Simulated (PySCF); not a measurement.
How PBE and PBE0 compare on the HOMO–LUMO gap of the Kohn–Sham levels of molecules with a metal or metalloid centre.

Values in eV, from PySCF. Where two bases are given, the first is that of PBE. PBE0 is a level with its own limits.

| system | basis | PBE | PBE0 | PBE − PBE0 |
|---|---|---|---|---|
| Si(H)(SiH3) singlet | def2-TZVP | 1.44 | 3.28 | -1.84 |
| Si(Br)2 singlet | def2-TZVP | 2.68 | 4.46 | -1.77 |
| Si(Me)2(SH)2 singlet | def2-TZVP | 5.38 | 7.49 | -2.10 |
| Li(OtBu) singlet | def2-TZVP | 3.00 | 4.90 | -1.90 |
| Si(H)(F) singlet | def2-TZVP | 2.30 | 4.31 | -2.00 |
| Al(H)2(F)(SH2) singlet | def2-TZVP | 4.99 | 7.33 | -2.34 |
| B(H)(SMe)2 singlet | def2-TZVP | 3.97 | 5.92 | -1.96 |
| [SiH3][SiH](Cl)Cl singlet | def2-TZVP | 5.60 | 7.67 | -2.07 |
| Ga(H)(NHMe)2 singlet | def2-TZVP | 4.23 | 6.27 | -2.05 |
| Cd(iPr)(SiH3) singlet | def2-TZVP | 2.70 | 4.29 | -1.59 |
| C[N]([GeH3])[Al]([CH3])[CH3] singlet | def2-SVP | 4.48 | 6.53 | -2.04 |
| Te(Et)(iPr) singlet | def2-SVP | 3.57 | 5.47 | -1.90 |
| Te(SMe)(SiH3) singlet | def2-TZVP | 2.91 | 4.74 | -1.83 |
| Si(H)(F)2(Cl) singlet | def2-TZVP | 8.12 | 10.49 | -2.37 |
| Ge(Cl)3(tBu) singlet | def2-SVP | 4.93 | 7.08 | -2.15 |
| Al(OH)2(nBu) singlet | def2-SVP | 5.48 | 7.63 | -2.15 |
| Ga(Br)(Et)2 singlet | def2-TZVP | 4.12 | 6.04 | -1.92 |
| Si(F)2(Br)2 singlet | def2-TZVP | 5.97 | 8.25 | -2.28 |
| Al2(mu-H)2(H)4 singlet | def2-TZVP | 5.45 | 7.48 | -2.03 |
| Ga(H)(Me)2 singlet | def2-TZVP | 4.71 | 6.75 | -2.03 |
| B(F)3(NH3) singlet | def2-TZVP | 7.05 | 10.04 | -2.99 |
| Sn(Vi)4 singlet | def2-SVP | 5.03 | 7.16 | -2.13 |
| Ge(Cl)2(Vi)2 singlet | def2-TZVP | 5.00 | 7.12 | -2.13 |
| W(F)5(OH) singlet | def2-TZVP | 5.02 | 7.53 | -2.51 |

Q: What do these rows say about the size and sign of the difference from PBE0?

A: The mean difference from PBE0 is -2.09 eV (median -2.05) and the mean absolute one 2.09 eV (median 2.05); PBE lies above in 0 and below in 24 of 24 cases. It is closest for Cd(iPr)(SiH3) singlet (-1.59), Si(Br)2 singlet (-1.77), Te(SMe)(SiH3) singlet (-1.83) and furthest off for B(F)3(NH3) singlet (-2.99), W(F)5(OH) singlet (-2.51), Si(H)(F)2(Cl) singlet (-2.37).
